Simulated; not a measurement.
Born–Oppenheimer molecular dynamics of ClH$_{5}$Sn (7 atoms, charge 0, multiplicity 1). It starts at the highest image of a converged band. Of that band: Neighbouring images differ by up to 1.3 eV, so the band resolves the path poorly. A vibrational analysis at the climbing image gives 2 clearly imaginary modes (1073i, 139i cm⁻¹): a point of higher order, so a lower path passes nearby.

The calculation used an electronic-structure code, RKS B3LYP-D4/def2-mTZVP.

```
ensemble                      : NVE (velocity Verlet)
time step                     : 0.5 fs
steps asked                   : 200
starting velocities drawn for : 300 K
seed                          : 11389
```

Frames 5 fs apart, positions in Å, forces in eV/Å.

Velocities at 25 fs (Å/ps):

```
Sn 1.92 -0.05 2.70
Cl 0.07 -0.27 -8.29
H 6.11 6.02 -59.07
H -22.27 12.90 6.58
H -35.99 -5.89 20.10
H -74.03 -4.25 19.20
H -102.33 6.53 -12.97
```

```xyz
7
Properties=species:S:1:pos:R:3:forces:R:3 time_fs=25 energy_less_start_eV=-1.179 T=2123
Sn -0.226 -0.002 -0.199 0.88 0.16 2.00
Cl 0.027 -0.001 2.642 -0.38 -0.04 -2.10
H 1.490 0.056 -0.259 -0.23 -0.07 -0.27
H -0.999 1.446 -0.661 -0.03 -0.02 0.10
H -0.980 -1.411 -0.797 -0.01 -0.01 0.18
H -2.976 0.046 0.942 0.55 0.15 0.69
H -2.445 0.151 1.497 -0.79 -0.16 -0.60
7
Properties=species:S:1:pos:R:3:forces:R:3 time_fs=30 energy_less_start_eV=-1.395 T=2458
Sn -0.216 -0.002 -0.183 0.01 0.31 1.58
Cl 0.026 -0.003 2.593 -0.29 -0.02 -2.22
H 1.478 0.075 -0.575 -0.49 -0.13 0.05
H -1.091 1.472 -0.606 0.38 -0.57 0.27
H -1.138 -1.415 -0.666 0.44 0.42 0.28
H -3.424 0.006 0.967 0.75 0.30 0.80
H -2.900 0.201 1.511 -0.80 -0.30 -0.76
7
Properties=species:S:1:pos:R:3:forces:R:3 time_fs=35 energy_less_start_eV=-1.570 T=2732
Sn -0.206 -0.002 -0.165 0.13 0.07 1.77
Cl 0.024 -0.004 2.529 -0.10 0.00 -2.15
H 1.361 0.064 -0.882 -0.20 -0.15 0.27
H -1.110 1.391 -0.494 -0.02 0.28 0.06
H -1.206 -1.342 -0.475 0.18 -0.21 0.03
H -3.843 -0.008 1.028 -1.48 -0.77 -1.57
H -3.397 0.224 1.499 1.49 0.77 1.58
7
Properties=species:S:1:pos:R:3:forces:R:3 time_fs=40 energy_less_start_eV=-1.684 T=2905
Sn -0.195 -0.001 -0.143 -0.15 0.02 1.66
Cl 0.020 -0.006 2.451 0.15 0.03 -1.77
H 1.199 0.018 -1.129 0.17 -0.11 0.32
H -1.129 1.369 -0.366 -0.15 0.58 -0.06
H -1.232 -1.312 -0.275 -0.03 -0.52 -0.15
H -4.319 -0.052 1.027 0.82 0.56 0.88
H -3.836 0.277 1.552 -0.81 -0.56 -0.88
7
Properties=species:S:1:pos:R:3:forces:R:3 time_fs=45 energy_less_start_eV=-1.726 T=2970
Sn -0.185 0.000 -0.117 -1.50 0.13 0.96
Cl 0.018 -0.007 2.361 0.44 0.07 -1.00
H 1.068 -0.052 -1.295 0.18 -0.03 0.47
H -1.165 1.454 -0.252 0.47 -0.42 -0.11
H -1.249 -1.380 -0.109 0.40 0.25 -0.31
H -4.755 -0.075 1.067 0.47 0.41 0.53
H -4.312 0.307 1.564 -0.46 -0.41 -0.53
7
Properties=species:S:1:pos:R:3:forces:R:3 time_fs=50 energy_less_start_eV=-1.646 T=2849
Sn -0.178 0.001 -0.090 -1.45 -0.13 -0.10
Cl 0.018 -0.008 2.264 0.74 0.10 0.38
H 0.984 -0.129 -1.352 0.30 0.06 0.47
H -1.106 1.465 -0.168 0.25 -0.24 -0.29
H -1.187 -1.407 -0.017 0.16 0.21 -0.47
H -5.175 -0.074 1.126 -1.19 -1.24 -1.37
H -4.802 0.315 1.557 1.19 1.24 1.37
7
Properties=species:S:1:pos:R:3:forces:R:3 time_fs=55 energy_less_start_eV=-1.492 T=2609
Sn -0.173 0.002 -0.063 -0.69 -0.47 -1.85
Cl 0.024 -0.009 2.171 1.00 0.08 2.51
H 0.974 -0.191 -1.302 0.55 0.12 0.25
H -0.999 1.438 -0.151 -0.40 0.67 -0.43
H -1.097 -1.399 -0.034 -0.46 -0.39 -0.48
H -5.641 -0.124 1.131 0.75 0.94 0.89
H -5.245 0.372 1.603 -0.75 -0.94 -0.89
7
Properties=species:S:1:pos:R:3:forces:R:3 time_fs=60 energy_less_start_eV=-1.365 T=2410
Sn -0.171 0.002 -0.040 -1.28 -0.23 -4.58
Cl 0.036 -0.008 2.094 1.09 0.03 4.88
H 1.086 -0.225 -1.184 0.34 0.18 0.33
H -0.959 1.524 -0.231 0.01 -0.23 -0.31
H -1.096 -1.453 -0.163 -0.17 0.26 -0.32
H -6.069 -0.134 1.180 0.25 0.37 0.30
H -5.724 0.390 1.606 -0.24 -0.37 -0.30
7
Properties=species:S:1:pos:R:3:forces:R:3 time_fs=65 energy_less_start_eV=-1.149 T=2080
Sn -0.170 0.001 -0.026 -1.27 -0.13 -7.03
Cl 0.056 -0.008 2.051 1.00 -0.02 6.60
H 1.273 -0.218 -0.987 -0.17 0.18 0.42
H -0.924 1.569 -0.382 0.24 -0.73 -0.01
H -1.134 -1.453 -0.363 0.20 0.71 0.02
H -6.493 -0.126 1.235 -0.83 -1.50 -1.07
H -6.208 0.389 1.602 0.83 1.50 1.07
7
Properties=species:S:1:pos:R:3:forces:R:3 time_fs=70 energy_less_start_eV=-1.274 T=2271
Sn -0.172 0.000 -0.026 -0.12 -0.20 -6.66
Cl 0.082 -0.008 2.051 0.64 -0.04 6.47
H 1.427 -0.172 -0.700 -0.32 0.04 0.08
H -0.844 1.470 -0.541 -0.14 0.24 0.00
H -1.138 -1.308 -0.564 -0.06 -0.04 0.12
H -6.948 -0.179 1.249 0.59 1.28 0.80
H -6.659 0.451 1.640 -0.59 -1.28 -0.80
7
Properties=species:S:1:pos:R:3:forces:R:3 time_fs=75 energy_less_start_eV=-1.454 T=2547
Sn -0.175 -0.001 -0.039 0.59 0.14 -4.38
Cl 0.112 -0.008 2.095 0.02 -0.02 4.57
H 1.510 -0.117 -0.397 -0.21 -0.12 -0.42
H -0.790 1.417 -0.699 -0.19 0.61 0.11
H -1.156 -1.171 -0.740 -0.22 -0.60 0.13
H -7.373 -0.175 1.302 0.08 0.22 0.12
H -7.141 0.454 1.638 -0.08 -0.22 -0.12
7
Properties=species:S:1:pos:R:3:forces:R:3 time_fs=80 energy_less_start_eV=-1.506 T=2630
Sn -0.176 -0.002 -0.061 0.17 0.58 -2.73
Cl 0.143 -0.008 2.169 -0.52 0.00 2.26
H 1.539 -0.090 -0.192 -0.18 -0.20 -0.75
H -0.772 1.481 -0.821 0.20 -0.31 0.63
H -1.208 -1.151 -0.873 0.33 -0.08 0.59
H -7.801 -0.163 1.354 -0.47 -1.58 -0.73
H -7.620 0.450 1.637 0.47 1.58 0.73
```

Of the whole run (100 fs, mean temperature of the second half 2616 K): The conserved energy stayed within 0.24 meV per atom of its start (net change 0.14 meV per atom), so the integration is sound. The kinetic energy rose, since the run started high on the potential surface and went downhill. It ends in pieces (ClH3Sn + H2), so much of that is their flight and rotation, not heat. A run of 0.1 ps of so small a system gives no equilibrium averages. The orbitals stay closed-shell, which can raise the energy where a bond breaks towards radicals; this wasn't checked here.

Time of the run: 9.6 min on 1 thread of Arm Neoverse V1 (shared host), peak memory 0.14 GiB.
